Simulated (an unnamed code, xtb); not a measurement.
**Isomers of C4H2B− in order of energy**

8 gas-phase structures of C4H2B−, found in a search over its isomers (lower ones may exist). Each was relaxed with GFN2-xTB:

A. `[C-]#CC1=CB1`, a singlet
B. `B=C=C=C=[CH-]`, a singlet
C. `B=C=CC#[C-]`, a singlet
D. a singlet given by its coordinates
E. `[C-]#CB1C=C1`, a singlet
F. a singlet given by its coordinates
G. `[C-]#CBC#C`, a singlet
H. `[C-]#CB=C=C`, a singlet

D (Å):

```xyz
7

C    -1.5851   -1.7092    0.5212
C    -2.6041   -1.1739    0.0636
C    -3.7087   -0.5966   -0.4325
C    -4.7427   -0.0572   -0.8953
B    -0.3847   -2.3354    1.0639
H     0.0406   -3.3647    0.6254
H     0.2241   -1.8456    1.9706
```

Close contacts (Å): C1–C2 1.24, C1–B5 1.46, C2–C3 1.34, C3–C4 1.25, B5–H6 1.20, B5–H7 1.20.

F (Å):

```xyz
7

C    -3.6344   -2.4896    1.0313
C    -2.6252   -2.0424    0.5197
C    -0.6919   -1.3358   -1.1431
C    -1.4670   -1.4905    0.0425
B    -0.2201   -0.7206    0.1905
H    -4.5212   -2.9150    1.4096
H     0.4242   -0.1327    1.0029
```

Close contacts (Å): C1–C2 1.22, C2–C4 1.37, C3–C4 1.42, C3–B5 1.54, C4–B5 1.47, C1–H6 1.05, B5–H7 1.19.

**Question.** Make a reasoned guess at their ranking by r2SCAN-D4/def2-SVPD single-point energy.

**Answer.** Calculated order at r2SCAN-D4/def2-SVPD: D (0.0), E (1.0), A (3.8), G (5.9), H (7.4), F (20.0), C (25.7), B (26.2) kcal/mol. Less than 1 kcal/mol parts D and E; C and B, so the order within those pairs means little. CCSD(T)/def2-SVPD + ΔMP2/def2-TZVPPD after further relaxation puts G lowest instead.

Energies above the lowest of each column, in kcal/mol; the last columns are at PBE0-D3(BJ)/def2-SVPD geometries and were run for some of them only (a dash: not run or not comparable):

| structure | GFN2-xTB | HF/STO-3G | r2SCAN-D4/def2-SVPD | PBE0-D3(BJ)/def2-SVPD | CCSD(T)/def2-SVPD + ΔMP2/def2-TZVPPD |
| --- | --- | --- | --- | --- | --- |
| D | 0.0 | 0.0 | 0.0 | 2.8 | 1.8 |
| E | 35.9 | 7.3 | 1.0 | 0.0 | 2.4 |
| A | 20.3 | 2.8 | 3.8 | 2.8 | 7.6 |
| G | 21.7 | 4.7 | 5.9 | 6.5 | 0.0 |
| H | 36.2 | 29.0 | 7.4 | 9.3 | – |
| F | 35.3 | 22.5 | 20.0 | – | – |
| C | 28.5 | 49.5 | 25.7 | – | – |
| B | 27.3 | 61.3 | 26.2 | – | – |

CCSD(T)/def2-SVPD + ΔMP2/def2-TZVPPD puts G lowest of those it was run on; GFN2-xTB picks D, HF/STO-3G picks D, r2SCAN-D4/def2-SVPD picks D, PBE0-D3(BJ)/def2-SVPD picks E. CCSD(T)/def2-SVPD + ΔMP2/def2-TZVPPD orders those it was run on as G (0.0), D (1.8), E (2.4), A (7.6) kcal/mol. Less than 1 kcal/mol parts D and E, so the order within that pair means little. Frequencies (PBE0-D3(BJ)/def2-SVPD) were run for A, D, E, G alone. ΔMP2 is the change of the MP2 energy from the smaller to the larger basis.

Over these structures GFN2-xTB departs from r2SCAN-D4/def2-SVPD by 9.8 kcal/mol on average once a common shift is removed. The r2SCAN-D4/def2-SVPD energy: about 1.7 s on a shared host (unnamed code).

Hardware used for the timed runs behind this: 2 threads of Arm Neoverse V1. The machines were shared with other jobs. The unnamed code was a development build.
